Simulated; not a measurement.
Geometry optimisation, DFT PBE-D3(BJ), scalar-relativistic, plane waves, PAW.

The input (input.yaml):

```yaml
crystal:
  lattice:
    - [7.398, 0.0, 0.0]
    - [-3.699, 6.406856, 0.0]
    - [0.0, 0.0, 13.0]
  atoms:
    - { symbol: C, position: [0.0, 0.0, 0.07692308] }
    - { symbol: C, position: [0.22222222, 0.11111111, 0.07692308] }
    - { symbol: C, position: [0.0, 0.33333333, 0.07692308] }
    - { symbol: C, position: [0.22222222, 0.44444444, 0.07692308] }
    - { symbol: C, position: [0.0, 0.66666666, 0.07692308] }
    - { symbol: C, position: [0.22222222, 0.77777777, 0.07692308] }
    - { symbol: C, position: [0.33333333, 0.0, 0.07692308] }
    - { symbol: C, position: [0.55555556, 0.11111111, 0.07692308] }
    - { symbol: C, position: [0.33333333, 0.33333333, 0.07692308] }
    - { symbol: C, position: [0.55555555, 0.44444444, 0.07692308] }
    - { symbol: C, position: [0.33333333, 0.66666666, 0.07692308] }
    - { symbol: C, position: [0.55555555, 0.77777777, 0.07692308] }
    - { symbol: C, position: [0.66666667, 0.0, 0.07692308] }
    - { symbol: C, position: [0.88888889, 0.11111111, 0.07692308] }
    - { symbol: C, position: [0.66666667, 0.33333333, 0.07692308] }
    - { symbol: C, position: [0.88888889, 0.44444444, 0.07692308] }
    - { symbol: C, position: [0.66666666, 0.66666666, 0.07692308] }
    - { symbol: C, position: [0.88888889, 0.77777777, 0.07692308] }
    - { symbol: C, position: [0.27777778, 0.22222222, 0.18230769] }
    - { symbol: O, position: [0.14814815, 0.51851851, 0.16153846] }
    - { symbol: O, position: [0.288698, 0.38555017, 0.20538462] }
basis:
  ecutwfc: 420.0
kpoints:
  mp_grid: { grid: [2, 2, 1] }
hamiltonian:
  xc: pbe
  dispersion: d3bj
scf:
  occupations: { method: fermi_dirac, width: 0.02 }
  lower_state_search: "off"
relax:
  f_tol: 0.03
  max_steps: 60
  adjacent_minimum: "off"
```

Launched with:

```bash
$ dft run input.yaml --threads 1 --pin off --max-ram 3072MiB --backend cpu --events-out ev --progress --plain --runs-dir out
```

Question: Where does it end, and by what steps?

Answer: The run converged. The force dipped under the threshold on the way, but the program's further checks kept it going. Limits of this set-up: coarse k mesh, slab without dipole correction. After 35 steps the energy has fallen by 13.926 eV; O21 moved furthest, 2.24 Å. The start is strongly strained (largest force component 12 eV/Å), so its close contacts needn't be bonds. Parted: C2–C19, C9–C19.

| step | energy less start (eV) | largest force component (eV/Å) | accepted |
| --- | --- | --- | --- |
| 0 | 0.0000 | 11.549 | yes |
| 2 | -6.4021 | 4.970 | yes |
| 4 | -9.1079 | 1.580 | yes |
| 6 | -11.1901 | 1.968 | yes |
| 8 | -12.5779 | 2.961 | yes |
| 10 | -13.6695 | 1.167 | yes |
| 12 | -13.8706 | 0.361 | yes |
| 14 | -13.9055 | 0.550 | yes |
| 16 | -13.9160 | 0.138 | yes |
| 18 | -13.9207 | 0.245 | yes |
| 20 | -13.9226 | 0.193 | yes |
| 22 | -13.9233 | 0.346 | yes |
| 24 | -13.9244 | 0.032 | yes |
| 26 | -13.9250 | 0.025 | yes |
| 28 | -13.9252 | 0.104 | yes |
| 30 | -13.9248 | 0.133 | no |
| 32 | -13.9255 | 0.202 | yes |
| 34 | -13.9257 | 0.017 | yes |
| 35 | -13.9257 | 0.017 | yes |

```xyz
21
Lattice="7.3980 0.0000 0.0000 -3.6990 6.4069 0.0000 0.0000 0.0000 13.0000" Properties=species:S:1:pos:R:3
C -0.160 -0.005 0.800
C 1.096 0.721 0.797
C -1.409 2.113 1.085
C -0.114 2.861 1.082
C -2.619 4.254 0.801
C -1.362 4.979 0.800
C 2.331 0.001 0.751
C 3.551 0.706 0.741
C 1.116 2.112 0.818
C 2.328 2.839 0.731
C -0.148 4.301 0.824
C 1.087 4.987 0.738
C 4.787 -0.012 0.739
C 6.023 0.673 0.825
C 3.547 2.136 0.735
C 4.759 2.863 0.825
C 2.324 4.269 0.741
C 3.545 4.973 0.754
C 2.330 1.884 3.898
O -0.759 2.487 2.338
O 2.158 2.924 4.319
```

Time of the run: 5.2 min on 1 thread of Arm Neoverse V1 (shared host), peak memory 0.69 GiB.
